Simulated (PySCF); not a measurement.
Mo(thiophene)(CO)3, C₇H₄MoO₃S (singlet state).
Bonds: Mo1–S2, Mo1–C3, Mo1–C4, Mo1–C5, Mo1–C6, Mo1–C11, Mo1–C13, Mo1–C15, S2–C3, S2–C6, C3–C4, C4–C5, C5–C6, C11–O12, C13–O14, C15–O16. Hydrogens: H7 on C3; H8 on C4; H9 on C5; H10 on C6.

Level of theory: PySCF 2.14.0, PBE0-D3(BJ)/def2-SVP geometry optimisation, gas phase, def2 core potentials past Kr.

What internal coordinates does the optimisation give?

```
                     bond  length (Å)
                   Mo1–S2       2.565
           Mo1–C3, Mo1–C6       2.293
           Mo1–C4, Mo1–C5       2.328
         Mo1–C11, Mo1–C13       1.975
                  Mo1–C15       1.948
             S2–C3, S2–C6       1.770
             C3–C4, C5–C6       1.401
            C3–H7, C6–H10       1.089
                    C4–C5       1.429
             C4–H8, C5–H9       1.089
C11–O12, C13–O14, C15–O16       1.153
```

Bonds in one row agree within 0.01 Å and their mean is given. A selection of angles:
```
      angle  degrees
  S2–Mo1–C3     42.3
  S2–Mo1–C4     65.2
 S2–Mo1–C11    108.4
 S2–Mo1–C15    159.0
  C3–Mo1–C4     35.3
  C3–Mo1–C5     61.2
  C3–Mo1–C6     65.8
 C3–Mo1–C11     95.7
 C3–Mo1–C13    149.1
 C3–Mo1–C15    123.4
  C4–Mo1–C5     35.7
 C4–Mo1–C11    117.1
 C4–Mo1–C13    152.8
 C4–Mo1–C15     95.0
C11–Mo1–C13     90.1
C11–Mo1–C15     86.3
C13–Mo1–C15     87.2
  Mo1–S2–C3     60.6
   C3–S2–C6     89.5
  Mo1–C3–S2     77.2
  Mo1–C3–C4     73.8
   S2–C3–C4    112.4
  Mo1–C4–C3     70.9
  Mo1–C4–C5     72.1
   C3–C4–C5    112.3
Mo1–C11–O12    178.3
Mo1–C15–O16    179.1
```

Dihedral angles: S2–Mo1–C4–C3 -41° (synclinal); S2–Mo1–C5–C4 -81° (synclinal).

The C–C distances run from 1.401 Å (C3–C4) to 1.429 Å (C4–C5), a spread of 0.028 Å. Mo1 (molybdenum bonded to 7 C and S) has angles from 35.3° to 159.0°. The C–Mo distances run from 1.948 Å (Mo1–C15) to 2.329 Å (Mo1–C4), a spread of 0.381 Å. S2 (sulfur bonded to 2 C and Mo) is pyramidal (angles 89.5°, 60.6° and 60.6°, sum 210.7°, 1.21 Å off the plane of its three neighbours).

Whether it is a minimum is left open (no frequencies).

The PBE0-D3(BJ)/def2-SVP geometry optimisation behind this (16 atoms in its input) needed 5 min of wall time on one thread of Intel Xeon 6975P-C, with a peak memory of 1.1 GiB. The host was shared, so the time is rough.
